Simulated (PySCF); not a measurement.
**Electron correlation in Rn (radon, neutral)**

[Rn], closed-shell 1S. All numbers are calculated (PySCF 2.14, scalar relativity through the core potential, in def2-TZVPPD with the def2 core potential (60 electrons) (7s6p4d2f, 59 functions)). Frozen: 5s2 5p6 5d10; 8 electrons correlated.

```json
{"level": "CCSD", "correlation energy (mhartree)": "-142.64"}
{"level": "(T)", "correlation energy (mhartree)": "-4.32"}
{"level": "CCSD(T)", "correlation energy (mhartree)": "-146.96"}
```

Diagnostics: T1 = 0.0041, D1 = 0.0090, largest double amplitude 0.029.

Cost of the coupled-cluster step: of the order of 1.2 core-seconds, for 8 correlated electrons.

Iterations:

```
CC2 = 0
CCSD nocc = 4, nmo = 50
frozen orbitals [0, 1, 2, 3, 4, 5, 6, 7, 8]
max_cycle = 100
direct = 0
conv_tol = 1e-08
conv_tol_normt = 1e-06
diis_space = 8
diis_start_cycle = 0
Init t2, MP2 energy = -287.672014780038  E_corr(MP2) -0.129002782121415
Init E_corr(CCSD) = -0.129002782124637
cycle = 1  E_corr(CCSD) = -0.139676332352264  dE = -0.0106735502  norm(t1,t2) = 0.0237903
cycle = 2  E_corr(CCSD) = -0.141961864007507  dE = -0.00228553166  norm(t1,t2) = 0.00647172
cycle = 3  E_corr(CCSD) = -0.142648161768574  dE = -0.000686297761  norm(t1,t2) = 0.00213061
cycle = 4  E_corr(CCSD) = -0.142655449504013  dE = -7.28773544e-06  norm(t1,t2) = 0.00030813
cycle = 5  E_corr(CCSD) = -0.142643575596734  dE = 1.18739073e-05  norm(t1,t2) = 8.68091e-05
cycle = 6  E_corr(CCSD) = -0.142643908242627  dE = -3.32645894e-07  norm(t1,t2) = 1.24491e-05
cycle = 7  E_corr(CCSD) = -0.142644159522897  dE = -2.5128027e-07  norm(t1,t2) = 2.20889e-06
cycle = 8  E_corr(CCSD) = -0.142644140038326  dE = 1.9484571e-08  norm(t1,t2) = 5.09078e-07
cycle = 9  E_corr(CCSD) = -0.142644133493547  dE = 6.54477902e-09  norm(t1,t2) = 6.64844e-08
CCSD converged
E(CCSD) = -287.68565613141  E_corr = -0.1426441334935472
CCSD(T) correction = -0.00432446871486891
```
